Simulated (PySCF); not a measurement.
Job file and geometry (Å, from GFN2-xTB) of an NMR shielding run on SMILES Br[Si](C)([SiH3])[SiH3], CH₉BrSi₃, PySCF, GIAO PBE0/pcSseg-1 NMR shielding, non-relativistic, gas phase; density fitting, a coarse starting grid and PySCF grid level 2 are the driver's defaults:

```
$ OMP_NUM_THREADS=1 python probes_run.py task.json out

{"job": {"kind": "nmr", "xc": "PBE0", "basis": "pcSseg-1"}, "charge": 0, "multiplicity": 1}
C      0.174331     1.297567    -1.366543
Si    -0.051238     0.306592     0.252550
Si    -2.064237    -0.877509     0.193397
Si     1.953743    -0.738814     0.838233
Br    -0.355634     1.991275     1.784745
H      0.331362     0.624866    -2.205529
H      1.030723     1.966265    -1.316137
H     -0.698370     1.907116    -1.590130
H     -2.322823    -1.514697     1.484526
H     -1.940941    -1.928411    -0.820218
H     -3.223037    -0.050330    -0.146422
H      3.101667     0.168974     0.868722
H      1.838420    -1.369510     2.153141
H      2.225355    -1.783857    -0.152502
```

Question: Write the output of this run.

Answer: 
```
coarse grid: 54000 points
cycle   1  E = -3485.1328440377  dE = -1.258e+00  |g| = 7.416e-01  |ddm| = 3.356e+00
cycle   2  E = -3485.1286500162  dE =  4.194e-03  |g| = 4.652e-01  |ddm| = 7.112e-01
cycle   3  E = -3485.1653894263  dE = -3.674e-02  |g| = 1.583e-01  |ddm| = 5.411e-01
cycle   4  E = -3485.1722702275  dE = -6.881e-03  |g| = 2.575e-02  |ddm| = 1.690e-01
cycle   5  E = -3485.1723459617  dE = -7.573e-05  |g| = 2.965e-03  |ddm| = 2.035e-02
cycle   6  E = -3485.1723475386  dE = -1.577e-06  |g| = 9.284e-04  |ddm| = 5.100e-03
final grid: 108408 points
cycle   7  E = -3485.1723737426  dE =  1.162e-08  |g| = 1.016e-03  |ddm| = 3.025e-03
cycle   8  E = -3485.1723736196  dE =  1.230e-07  |g| = 1.183e-03  |ddm| = 2.948e-03
cycle   9  E = -3485.1723740425  dE = -4.229e-07  |g| = 1.250e-04  |ddm| = 1.616e-03
cycle  10  E = -3485.1723740455  dE = -3.040e-09  |g| = 9.585e-06  |ddm| = 1.556e-04
cycle  11  E = -3485.1723740456  dE = -2.501e-11  |g| = 1.114e-06  |ddm| = 1.950e-05
converged SCF energy = -3485.1723740456

GIAO shielding tensors (ppm)
atom      isotropic    diamagn.    paramagn.     s11        s22        s33       span
  0 C      178.859     253.877     -75.018    164.412    180.668    191.497     27.085
  1 Si     334.300     878.933    -544.634    290.326    314.772    397.801    107.475
  2 Si     452.739     880.030    -427.290    429.403    450.901    477.913     48.510
  3 Si     452.703     880.029    -427.326    429.353    450.756    478.000     48.647
  4 Br    2687.830    3125.534    -437.704   2495.589   2729.672   2838.229    342.641
  5 H       31.364      31.482      -0.118     26.880     27.893     39.320     12.440
  6 H       30.628      30.641      -0.013     26.473     28.636     36.775     10.301
  7 H       30.628      30.642      -0.013     26.467     28.649     36.769     10.301
  8 H       28.026      28.903      -0.877     24.519     26.143     33.416      8.897
  9 H       28.143      29.186      -1.043     24.475     25.851     34.102      9.627
 10 H       27.974      28.943      -0.968     24.519     26.198     33.205      8.685
 11 H       27.973      28.943      -0.970     24.520     26.201     33.198      8.679
 12 H       28.025      28.901      -0.876     24.517     26.141     33.415      8.898
 13 H       28.140      29.182      -1.043     24.473     25.847     34.099      9.626
```

Relativistic effects, spin–orbit coupling among them, are left out; they matter for Br and for the light atoms bonded to it.

Size and cost of the density-fitted run: 175 basis functions, 47 s wall time on 1 thread of an Arm Neoverse N1, shared host; peak memory 0.76 GiB.
